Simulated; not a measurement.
Correlation energies from several functionals, in hartree. Species: Es21+ [Xe] 4f14 5d10; Sr2+ [Kr]; Cs [Xe] 6s1; Ga+ [Ar] 3d10 4s2. Calculated with a radial shooting solver on a logarithmic mesh with Libxc functionals: non-relativistic Kohn-Sham, exchange-only B88, spin-polarised, spherical densities, point nucleus. Every spin shell is full or empty, so the densities are truly spherical. Functionals are evaluated on that one density, not self-consistently.

[
 {"functional": "PW92", "Es21+": "-9.1414", "Sr2+": "-3.3785", "Cs": "-5.2559", "Ga+": "-2.7128"},
 {"functional": "PZ", "Es21+": "-9.1598", "Sr2+": "-3.3766", "Cs": "-5.2566", "Ga+": "-2.7090"},
 {"functional": "Chachiyo", "Es21+": "-9.0652", "Sr2+": "-3.3313", "Cs": "-5.1886", "Ga+": "-2.6720"},
 {"functional": "PBE", "Es21+": "-5.2667", "Sr2+": "-1.8144", "Cs": "-2.9535", "Ga+": "-1.4298"},
 {"functional": "PBEsol", "Es21+": "-5.8852", "Sr2+": "-2.0710", "Cs": "-3.3387", "Ga+": "-1.6398"},
 {"functional": "LYP", "Es21+": "-4.4974", "Sr2+": "-1.7929", "Cs": "-2.7790", "Ga+": "-1.4566"},
 {"functional": "OP (B88)", "Es21+": "-4.4811", "Sr2+": "-1.7381", "Cs": "-2.6979", "Ga+": "-1.4029"},
 {"functional": "TPSS", "Es21+": "-5.2658", "Sr2+": "-1.8178", "Cs": "-2.9539", "Ga+": "-1.4340"},
 {"functional": "revTPSS", "Es21+": "-5.2950", "Sr2+": "-1.8432", "Cs": "-2.9895", "Ga+": "-1.4571"}
]

Run times: 4 timed runs behind this took 0.25 to 0.39 s of wall time each, on one thread (processor not recorded).
